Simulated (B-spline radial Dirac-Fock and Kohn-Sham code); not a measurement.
# X-ray lines that fill the 1s vacancy in Cf⁵⁺

System: the Cf⁵⁺ ion, configuration [Rn] 5f7, inside a Watson sphere of charge -5 and radius 1.8 Å (a model of the Madelung potential; inside it an electron's potential energy is raised by 40.0 eV).

These are calculated numbers from an atomic code on a B-spline grid; the model is one-electron (LDA, Dirac) transition rates at Dirac-Fock energies.

| line | multipole | energy (eV) | width (meV) | share (%) |
| --- | --- | --- | --- | --- |
| K-L1 | M1 | 108914.6 | 218 | 0.186 |
| Kα2 (K-L2) | E1 | 109826.5 | 35400 | 30.3 |
| Kα1 (K-L3) | E1 | 115028.4 | 54900 | 47.0 |
| K-M1 | M1 | 128164.6 | 70.4 | 0.0602 |
| Kβ3 (K-M2) | E1 | 128578.8 | 6320 | 5.41 |
| Kβ1 (K-M3) | E1 | 129806.9 | 12700 | 10.8 |
| Kβ5'' (K-M4) | E2 | 130447.1 | 257 | 0.220 |
| Kβ5' (K-M5) | E2 | 130683.9 | 282 | 0.241 |
| K-N1 | M1 | 133112.4 | 21.1 | 0.0180 |
| Kβ2'' (K-N2) | E1 | 133303.4 | 1610 | 1.38 |
| Kβ2' (K-N3) | E1 | 133636.6 | 3380 | 2.89 |
| K-N4 | E2 | 133937.5 | 79.3 | 0.0678 |
| K-N5 | E2 | 133997.3 | 87.5 | 0.0748 |
| K-O2 | E1 | 134592.5 | 415 | 0.355 |
| K-O3 | E1 | 134676.3 | 872 | 0.746 |
| K-O4 | E2 | 134796.1 | 18.4 | 0.0157 |
| K-O5 | E2 | 134808.8 | 20.1 | 0.0172 |
| K-P2 | E1 | 134911.4 | 83.7 | 0.0716 |
| K-P3 | E1 | 134928.0 | 170 | 0.145 |

The listed lines hold 100.0 % of the radiative rate. The radiative width is 117 eV in the length form and 120 eV in the velocity form; the two differ because the transition energies are not eigenvalue differences of the potential that gave the orbitals. Kα2/Kα1 is 0.644 and Kβ/Kα is 0.292.
